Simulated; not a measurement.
Results of a calculation; reference values are marked as such.
Task: Successive ionisation energies (eV) of one element, from differences of total energies of ions in their ground configurations, starting at charge 66: 4728.7, 4807.1, 4884.0, 4987.0, 5066.6, 5144.6, 5353.1, 5439.1, 9702.8, 9890.3, 10078.4, 10267.1, 10455.9, 10702.9, 10897.9, 11093.5, 11289.6, 11485.8, 12022.9, 12187.2, 12347.9, 12565.6. Code: a radial shooting solver on a logarithmic mesh with Libxc functionals. Model: non-relativistic Kohn-Sham, TPSS, spin-polarised, spherical densities, point nucleus; open shells are filled with parallel spins first (spin-orbit coupling, left out, can overturn this in heavy ions); meta-GGA in the generalised Kohn-Sham scheme; relativity is left out, which matters for an element this heavy. Which element is it?

Result: Nobelium (Z = 102). The first species listed is No66+ in [Kr], the last No87+ in [Ne] 3s2 3p3.

Time and hardware: 23 timed runs behind this took 0.09 to 0.17 s of wall time each (median 0.13 s), on one thread (processor not recorded).
